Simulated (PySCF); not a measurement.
# Does the structure fit the spectrum?

A compound C7H12OSi2 gives the data below (simulated from a calculation) and was assigned the structure `[SiH3]Cc1cccc(O[SiH3])c1`.

13C{1H} NMR (computed): δ 141.0 (CH, 2C), 135.5 (C), 134.5 (CH), 133.2 (CH, 2C), 56.1 (CH3).

1H NMR (400 MHz, computed): δ 7.74 (d, 2H), 7.55 (m, 2H), 7.55 (m, 1H), 5.14 (t, 2H), 4.71 (t, 2H), 3.71 (s, 3H).

[PySCF 2.14.0 with density-fitted response routines: NMR shieldings at PBE0/pcSseg-1/GIAO; GFN2-xTB structure; relativity neglected; gas phase; equivalent nuclei averaged; a single conformation]

Referencing at the same level of theory: 1H, 13C vs TMS.

(1) Compare with the shifts computed for the proposed structure, pairing carbons in order of shift.

(2) Which isomer fits?

## Answers

(1) Structure with atom numbers: `[SiH3:1][CH2:2][c:3]1[cH:4][cH:5][cH:6][c:7]([O:8][SiH3:9])[cH:10]1` (H(Xn): hydrogen on atom n).

| atom | computed for proposal | given list | difference |
| --- | --- | --- | --- |
| C7 | 162.6 | 141.0 | +21.6 |
| C3 | 148.6 | 141.0 | +7.6 |
| C5 | 134.9 | 135.5 | -0.6 |
| C4 | 125.6 | 134.5 | -8.9 |
| C10 | 124.3 | 133.2 | -8.9 |
| C6 | 114.9 | 133.2 | -18.3 |
| C2 | 21.4 | 56.1 | -34.7 |

The rms difference is 17.8 ppm and the largest -34.7 ppm at C2 (sp3 CH2 bonded to Si, on an aromatic ring). The proposal also would give 7 carbon signals, not 5. The carbon types in order of shift don't match either: C, C, CH, CH, CH, CH, CH2 for the proposal against CH, CH, C, CH, CH, CH, CH3 in the data. The proposal doesn't fit.

(2) `CO[SiH2][SiH2]c1ccccc1`.

Carbon types of the structure: 1 × C, 5 × CH, 1 × CH3, leaving 4 H on heteroatoms. δC 141.0, 134.5, 133.2: aromatic CH. δC 135.5: substituted aromatic carbon. δC 56.1: methyl carbon bonded to O; the inductive effect lowers its shielding. δH 3.71: hydrogen on a methyl carbon bonded to O; its carbon carries O, hence the downfield position.

Other isomers checked: C=C[Si@H](C#CC)C(=C)O[SiH3] (rms 31.6 ppm).

The data come from this structure; uniqueness wasn't tested.

Shifts are as computed. Against solution values, carbons near 30 ppm lie about +3 ppm off and those near 130 ppm about +5 ppm. Of 1309 compounds with measured shifts, 239 miss one by over three times the rms of a fit or turn the order of signals round; such compounds aren't used in these exercises. Multiplicities follow the n + 1 count of equivalent neighbours, as no J values were calculated; m marks all less simple cases, F and P coupling included.

Time and hardware: 3 timed runs behind this (PBE0/pcSseg-1 NMR shielding; inputs of 22 atoms) took 57 s to 1.7 min of wall time each, on one thread of various Arm Neoverse and Intel Xeon processors. The hosts were shared with other jobs.
